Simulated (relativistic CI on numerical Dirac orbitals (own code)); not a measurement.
**What each ingredient does to the levels of Po²⁶⁺**

Base calculation: Dirac-Coulomb-Breit CI, orbitals from a KLI potential per configuration, model QED, unscaled Slater integrals.

Configuration list (outside the closed core [Ar] 3d10): 4s2 4p6 4d10 4f12, 4s2 4p6 4d10 4f11 5s, 4s2 4p6 4d10 4f10 5s2, 4s2 4p6 4d9 4f13, 4s2 4p6 4d10 4f11 5p, 4s2 4p6 4d10 4f10 5s 5p, 4s2 4p6 4d8 4f14, 4s2 4p5 4d10 4f13, 4s2 4p6 4d9 4f12 5s, 4s2 4p6 4d10 4f11 5f, 4s2 4p6 4d10 4f11 6s, 4s2 4p6 4d10 4f11 6p, 4s 4p6 4d10 4f13, 4s2 4p4 4d10 4f14, 4s2 4p5 4d9 4f14, 4p6 4d10 4f14. Levels of other configurations are missing.

The lowest level and the first level of each name with at least 55 % of one term (blank where a level has no safe partner in the second run):

```tsv
Level	Base (cm⁻¹)	Shift (cm⁻¹)
4s2 4p6 4d10 4f12 3H_6	0	0
4s2 4p6 4d10 4f12 3F_4	10977	+9
4s2 4p6 4d10 4f12 3H_5	46857	-180
4s2 4p6 4d10 4f12 3F_3	61898	-180
4s2 4p6 4d10 4f12 3P_0	98837	-41
4s2 4p6 4d10 4f12 3H_4	102986	-365
4s2 4p6 4d10 4f12 1I_6	109158	-171
4s2 4p6 4d10 4f12 3P_1	117932	-180
4s2 4p6 4d10 4f12 1S_0	222527	-319
4s2 4p6 4d10 4f11 5s 5I°_8	702887	-5024
4s2 4p6 4d10 4f11 5s 5I°_7	753394	-5177
4s2 4p6 4d10 4f11 5s 3K°_8	799696	-5174
4s2 4p6 4d10 4f11 5s 3P°_0	822544	-5190
4s2 4p6 4d10 4f11 5s 3K°_6	826143	-5219
4s2 4p6 4d10 4f11 5s 5D°_4	834892	-5199
4s2 4p6 4d10 4f11 5s 3L°_9	838108	-5185
4s2 4p6 4d10 4f11 5s 3L°_8	843802	-5181
```

At this charge transitions that keep the count of f electrons are usually good to a few per cent. Terms inside the open d or f shell come out too wide with unscaled integrals, by 10 to 20 % near the neutral atom and by less at high charge. Levels that differ in their count of f electrons can be misplaced by several ten thousand cm⁻¹, since the correlation energy of f electrons is missing or only estimated; rates across such gaps can be off by orders of magnitude.

Task: One thing was changed in a second run, which moved the levels as shown. Which?
A. only the first 3 configurations
B. P86 correlation estimate
C. configuration mixing switched off
D. QED terms removed
E. Breit term removed

Result: D. QED terms removed. QED shifts follow the density of s (and p1/2) electrons at the nucleus, so configurations move by their count of such electrons; where none moves, the smaller shifts of p3/2 electrons and of j = l + 1/2 against j = l − 1/2 set the pattern.

LS names give the leading component of a level, which can be under half, so a name can repeat, a term be missing and a line seem to break the LS rules.

Of two timed runs behind this, the shorter took 3.9 s of wall time and the longer 4.9 s, on one thread (processor not recorded).
